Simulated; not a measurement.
Values are calculated unless marked as measured or tabulated.
The sulfur ion S3+, configuration [Ne] 3s1 3p1 4f1 (not the ground configuration).

Code: a radial shooting solver on a logarithmic mesh with Libxc functionals. Model: Dirac Kohn-Sham, BLYP, spin-unpolarised, spherical densities, point nucleus; open shells fill j = l - 1/2 first.

Energy parts (eV):
part                      energy
total                 -10750.974
kinetic                10801.510
electron-nucleus      -25000.066
Hartree                 4106.206
exchange-correlation    -658.624

Orbitals (lengths in bohr, moments of r in powers of bohr; r(max) is where P^2 peaks):
orbital  occ.  eigenvalue (eV)   r(max)
1s1/2       2        -2463.028  0.06328
2s1/2       2        -264.7275   0.3875
2p1/2       2        -210.8346   0.3231
2p3/2       4        -209.5534   0.3249
3s1/2       1         -59.3529    1.304
3p1/2       1         -47.0534    1.384
3p3/2       0         -46.8999    1.388
4f5/2       1         -11.6756    3.709
4f7/2       0         -11.6752    3.709

The highest occupied level is 4f5/2 at -11.676 eV. The configuration is held as typed, so some empty levels lie below it. Summed over all electrons, <r^2> = 27.29 bohr^2, which gives a Langevin (diamagnetic) susceptibility term of -21.6 x 10^-6 cm^3/mol.

Cost: the calculation behind this took 0.09 s of wall time on one thread (processor not recorded).
